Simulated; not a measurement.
Reactions of CH3ClO2 (`OC(O)Cl`).

Computed with an electronic-structure code on PBE0-D4/def2-TZVP structures; ΔE is electronic, products minus reactants. CCSD(T)/CBS is the MP2 limit (def2-TZVPP, def2-QZVPP) plus CCSD(T) − MP2 in def2-TZVPP, frozen cores. This one scheme is used for every species, atoms too. Functionals use def2-TZVPP. No spin–orbit coupling; open shells (•) take unrestricted orbitals. Spin–orbit coupling would lower the free atoms: a little for C, Cl, O. def2 core potentials past Kr. Bonds to I, Se are less sure, by a few kJ/mol each and by 10 to 20 or more in all where they break to atoms, as the def2 sets lack core-valence functions. Scalar relativity is left out up to krypton. Each species was taken in one conformer, which may not be the lowest.

| reaction | B2PLYP (kJ/mol) | ωB97X-V (kJ/mol) | revPBE-D4 (kJ/mol) |
| --- | --- | --- | --- |
| `OC(O)Cl` + CH₃OH → `COC(O)Cl` + H₂O | -14 | -14 | -15 |
| `OC(O)Cl` + H₂Se → `OC(O)[SeH]` + HCl | 9 | 13 | 4 |
| `OC(O)Cl` + HI → `OC(Cl)I` + H₂O | 8 | 17 | -4 |
| `OC(O)Cl` + `C[SeH]` → `C[Se]C(O)O` + HCl | -8 | -7 | -11 |
| `OC(O)Cl` → C• + Cl• + 3 H• + 2 O• | 2482 | 2522 | 2523 |

Q: Give the CCSD(T)/CBS values in the same order. (Best estimate.)

A: Computed: -19, 6, -3, -14, 2527 kJ/mol.

Largest T1 diagnostic: 0.011, for `COC(O)Cl`.

Wall-clock times of runs on species here (2 to 11 atoms): revPBE-D4/def2-TZVPP single point (11 runs), 0.2 to 3 s each; PBE0-D4/def2-TZVP vibrational analysis (11 runs), 0.8 s to 2.7 min each. They ran on 2 to 4 threads of various AMD EPYC, Arm Neoverse and Intel Xeon processors (where recorded). Some hosts were shared, so the times are rough. The program was a development build.
